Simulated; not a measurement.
Reactions of CH₇ClOSi₂, SMILES `C[SiH](Cl)[SiH2]O`.

Program: an electronic-structure code. Geometries: PBE0-D4/def2-TZVP. ΔE: electronic, gas phase. CCSD(T)/CBS is the MP2 limit (def2-TZVPP, def2-QZVPP) plus CCSD(T) − MP2 in def2-TZVPP, frozen cores. This one scheme is used for every species. Functionals use def2-TZVPP. def2 core potentials past Kr. For Br, Y outer-core shells are correlated without core-valence functions, which leaves a few kJ/mol of doubt a bond. Scalar relativity is left out up to krypton. One conformer a species, not always the lowest.

```tsv
reaction	CCSD(T)/CBS(def2) (kJ/mol)
`C[SiH](Cl)[SiH2]O` + `[NH2][Y]([NH2])[OH]` → `C[O][Y]([NH2])[NH2]` + `O[SiH2][SiH2]Cl`	105
`C[SiH](Cl)[SiH2]O` + HBr → `C[SiH](Cl)Br` + silanol	-108
`C[SiH](Cl)[SiH2]O` + `O[SiH](F)F` → `O[SiH2]O[SiH](F)F` + `C[SiH2]Cl`	-138
`C[SiH](Cl)[SiH2]O` + H₂O → `C[SiH](O)Cl` + silanol	?
`C[SiH](Cl)[SiH2]O` + `CCl` → `C[SiH](Cl)CCl` + silanol	-9
`C[SiH](Cl)[SiH2]O` + `BN[SiH3]` → `BN(C)[SiH3]` + `O[SiH2][SiH2]Cl`	?
`C[SiH](Cl)[SiH2]O` + orthosilicic acid → `O[SiH2]O[Si](O)(O)O` + `C[SiH2]Cl`	-143
`C[SiH](Cl)[SiH2]O` + `OCS` → `O[SiH2]OCS` + `C[SiH2]Cl`	?
`C[SiH](Cl)[SiH2]O` + `C[O][Al]([F])[O]C` → `C[SiH](F)[SiH2]O` + `C[O][Al]([Cl])[O]C`	-12
`C[SiH](Cl)[SiH2]O` + `C[Si]Br` → `C[SiH2][SiH](C)Cl` + `O[Si]Br`	-70
```

Problem. Fill in the missing values. (Estimate.)

Solution. Computed: `C[SiH](Cl)[SiH2]O` + H₂O → `C[SiH](O)Cl` + silanol: -110.2 kJ/mol; `C[SiH](Cl)[SiH2]O` + `BN[SiH3]` → `BN(C)[SiH3]` + `O[SiH2][SiH2]Cl`: +82.1 kJ/mol; `C[SiH](Cl)[SiH2]O` + `OCS` → `O[SiH2]OCS` + `C[SiH2]Cl`: -133.5 kJ/mol.

Largest T1 diagnostic: 0.013, for `C[O][Y]([NH2])[NH2]`.

Wall-clock times of runs on species here (2 to 14 atoms): PBE0-D4/def2-TZVPP single point (26 runs), 0.2 to 9.6 s each on 2 to 4 threads, plus one NVIDIA H100 GPU for 3 of the runs; PBE0-D4/def2-TZVP vibrational analysis (19 runs), 0.8 s to 11 min each on 2 to 4 threads. They ran on various AMD EPYC, Arm Neoverse and Intel Xeon processors (where recorded). Some hosts and some GPUs were shared with other jobs. The program was a development build.
